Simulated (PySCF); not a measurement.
Electron correlation in At⁻ (astatine, charge -1)

[Rn], closed-shell 1S. Calculation: PySCF 2.14, in aug-cc-pVDZ-PP with ECP60MDF (5s4p3d, 32 functions); a scalar-relativistic core potential. Frozen: 5s2 5p6 5d10; 8 electrons correlated.

| level | correlation energy (mhartree) |
| --- | --- |
| CCSD | -106.50 |
| (T) | -2.45 |
| CCSD(T) | -108.95 |
| CCSDT | -109.23 |

Diagnostics: T1 = 0.011, D1 = 0.0170, largest double amplitude 0.038.

Is a single reference adequate?

Yes, within this model without spin-orbit coupling: T1 lies below 0.03 and no double amplitude reaches 0.07.
